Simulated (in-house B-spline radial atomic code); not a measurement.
Response and correlation of Sg XCVII (Sg96+)

Closed shell [He] 2s2 2p6. Computed with an all-electron radial atomic-structure program (B-spline basis): Dirac-Hartree-Fock, relativistic RPA (time-dependent Dirac-Hartree-Fock) for the response and second-order many-body perturbation theory for correlation, no-pair Dirac-Coulomb Hamiltonian, finite nucleus.

Command:
```bash
python run_mb.py task.json out
```
Settings (nuclear radius in fm, box in bohr, cutoff in hartree):
```
basis_form          2
Z                   106
core_configuration  [He] 2s2 2p6
rms_radius          5.96664
mass_number         269
speed_of_light      137.036
box_radius          1.158
lmax                7
intervals           53
virtual_cutoff      280900.0
```

Run time, properties included: 0.5 s on 1 thread of Arm Neoverse V2, with other jobs on the host.

| multipole (bohr³, bohr⁵, bohr⁷) | uncoupled | coupled RPA |
| --- | --- | --- |
| dipole | 8.0848e-06 | 8.1144e-06 |
| quadrupole | 2.6922e-08 | 2.7242e-08 |
| octupole | 1.6113e-10 | ? |

**Question.** What is the coupled octupole polarisability?

**Answer.** 1.6296e-10 atomic units, +1 % against the uncoupled value.

**Question.** Which subshells carry the dipole polarisability?

**Answer.** 2p3/2 77.9 %, 2p1/2 14.2 %, 2s1/2 7.7 %.

**Question.** What does the dipole shielding factor come to?

**Answer.** The dipole shielding factor is 0.095, against the exact N/Z = 10/106 = 0.094 of the non-relativistic theorem.

Dipole polarisability at imaginary frequency:

```tsv
u (Eh)	α(iu) (bohr³)
0	8.114e-06
19.1	8.11e-06
47.8	8.086e-06
95.5	8.003e-06
143	7.87e-06
191	7.689e-06
287	7.222e-06
382	6.671e-06
478	6.082e-06
669	4.961e-06
955	3.62e-06
1430	2.236e-06
1910	1.476e-06
2870	7.653e-07
4780	3.109e-07
9550	8.528e-08
```

**Question.** What dispersion coefficients follow for two such ions (the dispersion part alone)?

**Answer.** C6 = (3/π)∫α(iu)²du = 4.237e-08 hartree·bohr⁶ and C8 = 7.68e-10 hartree·bohr⁸.

Lowest J = 1 odd-parity excitations:

| energy (eV) | oscillator strength | leading channel | weight |
| --- | --- | --- | --- |
| 16722 | 0.25 | 2p3/2 → s1/2 | 1.0 |
| 19562 | 0.149 | 2p3/2 → d3/2 | 0.996 |
| 20081 | 2.27 | 2p3/2 → d5/2 | 0.996 |
| 24918 | 0.0262 | 2p1/2 → s1/2 | 0.997 |
| 25018 | 0.0433 | 2p3/2 → s1/2 | 0.997 |
| 26040 | 0.256 | 2s1/2 → p1/2 | 0.997 |
| 26170 | 0.0206 | 2p3/2 → d3/2 | 0.996 |
| 26388 | 0.436 | 2p3/2 → d5/2 | 0.997 |

Second-order correlation energy by the highest angular momentum of the excited pair (hartree): s -0.0451, p -0.2098, d -0.1937, f -0.04994, g -0.01829, h -0.006805, i -0.003073, k -0.001588.

**Question.** What is the second-order correlation energy at the partial-wave limit?

**Answer.** The listed waves sum to -0.5283 hartree; extrapolating the increments as (l + 1/2)⁻⁴ gives -0.53155 hartree, -1.45 eV per electron.
